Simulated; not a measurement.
**Nudged elastic band run: BBrCl$_{2}$H$_{2}$**

Input file:

```yaml
crystal:
  periodic: [false, false, false]
  atoms:
    - { symbol: B, position_ang: [-0.392155, -0.322961, -1.040544] }
    - { symbol: H, position_ang: [0.08622, 0.776074, -1.102342] }
    - { symbol: Cl, position_ang: [0.604697, -1.71583, -1.348572] }
    - { symbol: Cl, position_ang: [-2.090647, -0.506671, -0.708808] }
    - { symbol: H, position_ang: [1.123257, 1.515503, 1.862652] }
    - { symbol: Br, position_ang: [0.668529, 0.253987, 2.337513] }
basis:
  gaussian: { orbitals: def2-SVP }
hamiltonian:
  xc: pbe0
neb:
  order_check: false
  images: 7
  f_tol: 0.05
  max_iterations: 60
  final_atoms:
    - { symbol: B, position_ang: [-0.45961175, -1.03543917, 0.02081601] }
    - { symbol: H, position_ang: [0.83192342, 2.11843506, -0.48988381] }
    - { symbol: Cl, position_ang: [0.67828822, -1.65140082, -1.1440917] }
    - { symbol: Cl, position_ang: [-2.00967197, -0.4442209, -0.50772719] }
    - { symbol: H, position_ang: [0.97091184, 2.02542957, 0.25167069] }
    - { symbol: Br, position_ang: [-0.01193875, -1.01270173, 1.869115] }
  initial_path:
    images:
      - { positions_ang: [[-0.392155, -0.322961, -1.040544], [0.08622, 0.776074, -1.102342], [0.604697, -1.71583, -1.348572], [-2.090647, -0.506671, -0.708808], [1.123257, 1.515503, 1.862652], [0.668529, 0.253987, 2.337513]] }
      - { positions_ang: [[-0.35336955, -0.3305796, -0.86245822], [0.15353466, 0.84142811, -0.94288797], [0.65123793, -1.65106814, -1.29671991], [-2.05227631, -0.43836698, -0.65492207], [0.99997403, 1.42523246, 1.51356798], [0.60080024, 0.15345615, 2.2433192]] }
      - { positions_ang: [[-0.31458409, -0.33819821, -0.68437245], [0.22084931, 0.90678222, -0.78343394], [0.69777885, -1.58630628, -1.24486782], [-2.01390562, -0.37006295, -0.60103615], [0.87669107, 1.33496192, 1.16448396], [0.53307148, 0.0529253, 2.1491254]] }
      - { positions_ang: [[-0.27579864, -0.34581681, -0.50628667], [0.28816397, 0.97213633, -0.62397992], [0.74431978, -1.52154443, -1.19301573], [-1.97553494, -0.30175893, -0.54715022], [0.7534081, 1.24469138, 0.81539995], [0.46534272, -0.04760555, 2.05493159]] }
      - { positions_ang: [[-0.23701318, -0.35343542, -0.32820089], [0.35547862, 1.03749044, -0.46452589], [0.79086071, -1.45678257, -1.14116364], [-1.93716425, -0.23345491, -0.4932643], [0.63012514, 1.15442084, 0.46631593], [0.39761396, -0.14813639, 1.96073779]] }
      - { positions_ang: [[-0.29266282, -0.52393635, -0.24094667], [0.47458982, 1.3077266, -0.47086537], [0.76271758, -1.50543713, -1.14189566], [-1.95529118, -0.28614641, -0.49688002], [0.71532181, 1.37217302, 0.41265462], [0.29522578, -0.36427773, 1.93783209]] }
      - { positions_ang: [[-0.34831247, -0.69443729, -0.15369244], [0.59370102, 1.57796275, -0.47720485], [0.73457446, -1.55409169, -1.14262767], [-1.97341811, -0.33883791, -0.50049574], [0.80051849, 1.5899252, 0.35899331], [0.19283761, -0.58041906, 1.9149264]] }
      - { positions_ang: [[-0.40396211, -0.86493823, -0.06643822], [0.71281222, 1.8481989, -0.48354433], [0.70643134, -1.60274626, -1.14335969], [-1.99154504, -0.3915294, -0.50411147], [0.88571516, 1.80767738, 0.305332], [0.09044943, -0.7965604, 1.8920207]] }
      - { positions_ang: [[-0.45961175, -1.03543917, 0.02081601], [0.83192342, 2.11843506, -0.48988381], [0.67828822, -1.65140082, -1.1440917], [-2.00967197, -0.4442209, -0.50772719], [0.97091184, 2.02542957, 0.25167069], [-0.01193875, -1.01270173, 1.869115]] }
```

Run as:

```bash
$ dft run input.yaml --threads 2 --pin off --max-ram 3072MiB --backend cpu --events-out ev --progress --plain --runs-dir out
```

Output, in part (warnings, iteration lines, the closing report on the highest movable image, with atoms numbered from 0):

```
NEB end point (image 0): max|allowed force component| = 3.617e-3 eV/Å (the criterion of neb.relax_end_points is 1.000e-2)
NEB end point (image 8): max|allowed force component| = 2.223e-2 eV/Å (the criterion of neb.relax_end_points is 1.000e-2)
NEB iter   1: max|band force component| = 3.727e0 eV/Å  barrier→ = 1.8107 eV  barrier← = 2.2331 eV  Δτ_max = 0.2000 Å  (220 SCF iters)
NEB iter   2: max|band force component| = 1.595e0 eV/Å  barrier→ = 1.0084 eV  barrier← = 1.4308 eV  Δτ_max = 0.2000 Å  (228 SCF iters)
NEB iter   3: max|band force component| = 9.227e0 eV/Å  barrier→ = 1.4477 eV  barrier← = 1.8700 eV  Δτ_max = 0.1018 Å  (216 SCF iters)
NEB iter   4: max|band force component| = 2.548e0 eV/Å  barrier→ = 0.7613 eV  barrier← = 1.1837 eV  Δτ_max = 0.1992 Å  (197 SCF iters)
NEB iter   5: max|band force component| = 8.063e-1 eV/Å  barrier→ = 0.8270 eV  barrier← = 1.2494 eV  Δτ_max = 0.1994 Å  (215 SCF iters)
NEB iter   6: max|band force component| = 2.744e0 eV/Å  barrier→ = 0.9010 eV  barrier← = 1.3233 eV  Δτ_max = 0.1037 Å  (214 SCF iters)
NEB iter   7: max|band force component| = 1.221e0 eV/Å  barrier→ = 0.8246 eV  barrier← = 1.2470 eV  Δτ_max = 0.1974 Å  (195 SCF iters)
NEB iter   8: max|band force component| = 1.500e0 eV/Å  barrier→ = 0.7513 eV  barrier← = 1.1737 eV  Δτ_max = 0.1014 Å  (200 SCF iters)
NEB iter   9: max|band force component| = 1.179e0 eV/Å  barrier→ = 0.7859 eV  barrier← = 1.2083 eV  Δτ_max = 0.0740 Å  (198 SCF iters)
NEB iter  10: max|band force component| = 4.561e-1 eV/Å  barrier→ = 0.7934 eV  barrier← = 1.2158 eV  CI = image 4  Δτ_max = 0.0986 Å  (194 SCF iters)
NEB iter  11: max|band force component| = 3.707e0 eV/Å  barrier→ = 0.8123 eV  barrier← = 1.2347 eV  CI = image 4  Δτ_max = 0.0509 Å  (200 SCF iters)
NEB iter  12: max|band force component| = 1.505e0 eV/Å  barrier→ = 0.8230 eV  barrier← = 1.2453 eV  CI = image 4  Δτ_max = 0.0979 Å  (202 SCF iters)
NEB iter  13: max|band force component| = 1.798e0 eV/Å  barrier→ = 0.8228 eV  barrier← = 1.2452 eV  CI = image 4  Δτ_max = 0.0510 Å  (202 SCF iters)
NEB iter  14: max|band force component| = 8.626e-1 eV/Å  barrier→ = 0.8216 eV  barrier← = 1.2439 eV  CI = image 4  Δτ_max = 0.0499 Å  (190 SCF iters)
NEB iter  15: max|band force component| = 1.164e-1 eV/Å  barrier→ = 0.8214 eV  barrier← = 1.2438 eV  CI = image 4  Δτ_max = 0.0292 Å  (184 SCF iters)
NEB iter  16: max|band force component| = 1.899e-1 eV/Å  barrier→ = 0.8215 eV  barrier← = 1.2439 eV  CI = image 4  Δτ_max = 0.0145 Å  (160 SCF iters)
NEB iter  17: max|band force component| = 5.772e-2 eV/Å  barrier→ = 0.8216 eV  barrier← = 1.2440 eV  CI = image 4  Δτ_max = 0.0073 Å  (172 SCF iters)
NEB iter  18: max|band force component| = 8.175e-2 eV/Å  barrier→ = 0.8216 eV  barrier← = 1.2440 eV  CI = image 4  Δτ_max = 0.0036 Å  (156 SCF iters)
NEB iter  19: max|band force component| = 6.645e-2 eV/Å  barrier→ = 0.8216 eV  barrier← = 1.2440 eV  CI = image 4  Δτ_max = 0.0036 Å  (145 SCF iters)
NEB iter  20: max|band force component| = 6.320e-2 eV/Å  barrier→ = 0.8216 eV  barrier← = 1.2440 eV  CI = image 4  Δτ_max = 0.0036 Å  (149 SCF iters)
NEB iter  21: max|band force component| = 5.793e-2 eV/Å  barrier→ = 0.8216 eV  barrier← = 1.2440 eV  CI = image 4  Δτ_max = 0.0018 Å  (145 SCF iters)
NEB iter  22: max|band force component| = 2.027e-2 eV/Å  barrier→ = 0.8216 eV  barrier← = 1.2440 eV  CI = image 4  Δτ_max = 0.0000 Å  (315 SCF iters)
Total energy: -95767.58792571 eV, -3519.3939426671 hartree
Atom 0 at    -0.155558    -0.183071    -0.309279 Å, force    -0.000697    -0.001269    -0.000571 eV/Å
Atom 1 at     0.317745     0.997294    -0.547189 Å, force    -0.000085    -0.000153    -0.000067 eV/Å
Atom 2 at     0.835485    -1.405329    -1.103042 Å, force    -0.000696     0.001199     0.000622 eV/Å
Atom 3 at    -1.912230    -0.172157    -0.451151 Å, force     0.001494     0.000213     0.000102 eV/Å
Atom 4 at     0.499556     0.845087     0.507074 Å, force     0.000086     0.001143    -0.001801 eV/Å
Atom 5 at     0.414903    -0.081721     1.903485 Å, force    -0.000102    -0.001132     0.001714 eV/Å
Dipole moment:     0.135555     0.303448    -0.002662 e Å
```

It converged. A vibrational analysis at the climbing image gives one clearly imaginary mode, 679i cm⁻¹: a first-order saddle point. The orbitals stay closed-shell, which can raise the energy where a bond breaks towards radicals; this wasn't checked here.

Final band (atoms are numbered from 1 in the order of the input):

| image | path coordinate (Å) | energy (kcal/mol) | B1–H2 (Å) | H5–Br6 (Å) | B1–Br6 (Å) |
| --- | --- | --- | --- | --- | --- |
| 0 | 0.00 | 0.0 | 1.20 | 1.42 | 3.59 |
| 1 | 0.58 | 0.3 | 1.20 | 1.42 | 3.54 |
| 2 | 1.15 | 1.4 | 1.20 | 1.43 | 3.34 |
| 3 | 1.73 | 7.1 | 1.21 | 1.45 | 2.83 |
| 4 | 2.30 | 18.9 | 1.29 | 1.68 | 2.29 |
| 5 | 2.92 | 5.6 | 1.72 | 2.23 | 1.98 |
| 6 | 3.55 | -5.5 | 2.36 | 2.70 | 1.91 |
| 7 | 4.17 | -9.2 | 2.91 | 3.19 | 1.90 |
| 8 | 4.79 | -9.7 | 3.45 | 3.58 | 1.90 |

Time of the run: 5.9 min on 2 threads of Arm Neoverse V1, on a shared host, peak memory 0.22 GiB.
